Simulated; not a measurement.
Program: an electronic-structure code. Geometries: PBE0-D4/def2-TZVP. ΔE: electronic, gas phase. CCSD(T)/CBS adds triple-zeta CCSD(T) − MP2 to the extrapolated MP2 energy (def2 sets, frozen cores). DFT in def2-TZVPP. B3LYP here is the variant with VWN-RPA as its local correlation; programs differ in this. Scalar relativity is left out up to krypton. One conformer a species, not always the lowest.

Reaction (formal exchange of groups at a Zn–C bond): `C[CH](Cl)[ZnH]` + `C=C=CO` → `C=C=[CH][ZnH]` + `CC(O)Cl`

`C[CH](Cl)[ZnH]`:

Cartesian coordinates in Å:
```
C -0.059 -1.178 -0.026
C -0.384 0.262 0.298
Cl 0.218 0.661 1.974
Zn 0.467 1.689 -0.748
H -0.487 -1.864 0.712
H -0.475 -1.433 -1.006
H 1.017 -1.358 -0.062
H -1.464 0.396 0.369
H 1.165 2.826 -1.511
```

`C=C=CO`:

Cartesian coordinates in Å:
```
C -1.146 0.961 0.409
C -0.337 0.017 0.024
C 0.465 -0.936 -0.365
O 1.826 -0.880 -0.415
H -1.458 1.057 1.447
H -1.547 1.690 -0.290
H 0.088 -1.897 -0.696
H 2.110 -0.012 -0.113
```

`C=C=[CH][ZnH]`:

```xyz
8

C     0.243    1.049    1.389
C    -0.297    0.427    0.377
C    -0.782   -0.221   -0.640
Zn    0.383   -1.443   -1.568
H     0.197    0.635    2.390
H     0.736    2.006    1.260
H    -1.818   -0.045   -0.922
H     1.337   -2.409   -2.286
```

`CC(O)Cl`:

Cartesian coordinates in Å:
```
C -0.522 0.301 -0.709
C 0.532 0.100 0.349
O 0.031 -0.288 1.569
Cl 1.748 -1.113 -0.269
H -0.076 0.641 -1.643
H -1.050 -0.636 -0.904
H -1.239 1.047 -0.360
H 1.118 1.000 0.524
H -0.541 -1.052 1.443
```

| level | ΔE (kcal/mol) | difference from CCSD(T)/CBS |
| --- | --- | --- |
| PBE-D4 | -12.9 | 0.9 |
| r2SCAN-D4 | -14.9 | -1.1 |
| PBE0-D4 | -14.0 | -0.2 |
| B3LYP-D4 | -13.7 | 0.1 |
| ωB97M-V | -14.5 | -0.7 |
| B2PLYP | -14.6 | -0.8 |
| PBE | -12.9 | 0.9 |
| r2SCAN | -14.9 | -1.1 |
| B3LYP | -13.8 | 0.0 |
| HF/def2-TZVPP | -16.5 | -2.7 |
| MP2/def2-TZVPP | -15.9 | -2.1 |
| HF/def2-QZVPP | -16.5 | -2.7 |
| MP2/def2-QZVPP | -15.4 | -1.6 |
| SCS-MP2/def2-QZVPP | -14.7 | -0.9 |
| HF/CBS(def2) | -16.5 | -2.7 |
| MP2/CBS(def2) | -15.0 | -1.2 |
| CCSD(T)/CBS | -13.8 | 0 |

Largest T1 diagnostic among the species: 0.015.

From PBE to PBE0 (25 % exact exchange), in def2-TZVPP and without D4, ΔE moves by −1.1 kcal/mol.

CCSD(T)/CBS has its own doubt, a few kJ/mol, so smaller differences from it don't rank the levels.

Wall-clock times of runs on species here (8 to 9 atoms): PBE-D4/def2-TZVPP single point (4 runs), 2.2 to 4.7 s each on 2 to 4 threads; r2SCAN-D4/def2-TZVPP single point (4 runs), 3.8 to 9.5 s each on 2 to 4 threads; B97M-V/def2-TZVPP single point (3 runs), 7 to 19 s each on 2 threads; wB97M-V/def2-TZVPP single point (4 runs), 8.5 to 21 s each on 2 to 4 threads; PBE0-D4/def2-TZVP relaxation (4 runs), 23 to 49 s each on 2 to 4 threads; PBE0-D4/def2-TZVP vibrational analysis (3 runs), 76 s to 3.3 min each on 2 threads. They ran on various AMD EPYC and Arm Neoverse processors. The hosts were shared, and the program was a development build.
